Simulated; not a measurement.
Cl+, 16 electrons, occupied as [Ne] 3s2 3p4 (the NIST ground configuration). All-electron calculation, Dirac Kohn-Sham, LDA (Slater exchange, Perdew-Wang correlation), spin-unpolarised, spherical densities, point nucleus; open shells fill j = l - 1/2 first. Program: a radial shooting solver on a logarithmic mesh with Libxc functionals.

Normalised radial functions P(r) = r R(r) (large component), r in bohr:

```
   r/bohr * 3d3/2 (the largest magnitude, 0.523, reaches the edge; | marks zero)
 0.005054 *
 0.006634 *
 0.008708 *
  0.01143 *
  0.01488 *
  0.01954 *
  0.02564 *
  0.03339 *
  0.04383 *
  0.05753 *
  0.07551 *
  0.09832 |*
   0.1291 |*
   0.1694 | *
   0.2206 |   *
   0.2895 |      *
     0.38 |          *
   0.4988 |                *
   0.6495 |                       *
   0.8526 |                                 *
    1.119 |                                          *
    1.457 |                                                 *
    1.913 |                                                      *
    2.511 |                                                      *
    3.295 |                                                 *
    4.291 |                                      *
    5.632 |                         *
    7.393 |             *
    9.626 |     *
    12.64 | *
```

3d3/2 (empty): eigenvalue -4.077 eV, 0 radial nodes, <r> = 3.16 bohr, 90 % of the charge inside 5.40 bohr.

Timing: the run behind this took 0.11 s of wall time on one thread (processor not recorded).
